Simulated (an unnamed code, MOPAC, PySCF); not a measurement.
Donor–acceptor adduct: BFH2 (SMILES BF) (first 4 atoms) with NH3 (SMILES N); geometry from B3LYP-D3(BJ)/def2-TZVP, rigid monomers moved along the line of their centres of mass till B1···N5 is 2.96 Å.
(charge 0, multiplicity 1):
```xyz
8

B     -0.1265    -0.3731     1.4373
F      0.9369     0.3792     0.9221
H     -1.2210     0.0935     1.2095
H     -0.0257    -1.5662     1.2531
N     -0.2053    -0.3516     4.3998
H     -0.2555     0.6318     4.6538
H      0.7019    -0.7073     4.6907
H     -0.9296    -0.8556     4.9034
```

Interaction energies are E(AB) − E(A) − E(B) at the monomers' geometry in the complex; basis-set methods are counterpoise corrected.

Cores are frozen in the correlated methods. CBS: X⁻³ extrapolation of the correlation energy, Hartree–Fock from the larger set. The state reached by PM6 isn't checked.

Codes used: unnamed code (Gaussian basis) for Hartree–Fock, density functionals and correlated methods; MOPAC for PM6 (differences of heats of formation); PySCF for the dispersion terms. Each number belongs to the level named beside it.

```json
[
 {"level": "PM6", "interaction energy (kcal/mol)": "-4.45"},
 {"level": "PBE-D3(BJ)/def2-TZVPPD", "interaction energy (kcal/mol)": "-8.88"},
 {"level": "PBE-D4/def2-TZVPPD", "interaction energy (kcal/mol)": "-8.93"},
 {"level": "B3LYP/def2-TZVPPD", "interaction energy (kcal/mol)": "-7.35"},
 {"level": "B3LYP-D4/def2-TZVPPD", "interaction energy (kcal/mol)": "-8.33"},
 {"level": "PBE0/def2-TZVPPD", "interaction energy (kcal/mol)": "-7.95"},
 {"level": "PBE0-D4/def2-TZVPPD", "interaction energy (kcal/mol)": "-8.53"},
 {"level": "SCS-MP2/aug-cc-pVDZ", "interaction energy (kcal/mol)": "-7.33"},
 {"level": "MP2/CBS(aug-cc-pVDZ, aug-cc-pVTZ) + ΔCCSD(T)/aug-cc-pVDZ", "interaction energy (kcal/mol)": "…"}
]
```

Q: Some entries are withheld; supply them.

A: 
- MP2/CBS(aug-cc-pVDZ, aug-cc-pVTZ) + ΔCCSD(T)/aug-cc-pVDZ, interaction energy (kcal/mol): -7.70

The unnamed code is a program for electronic structure.
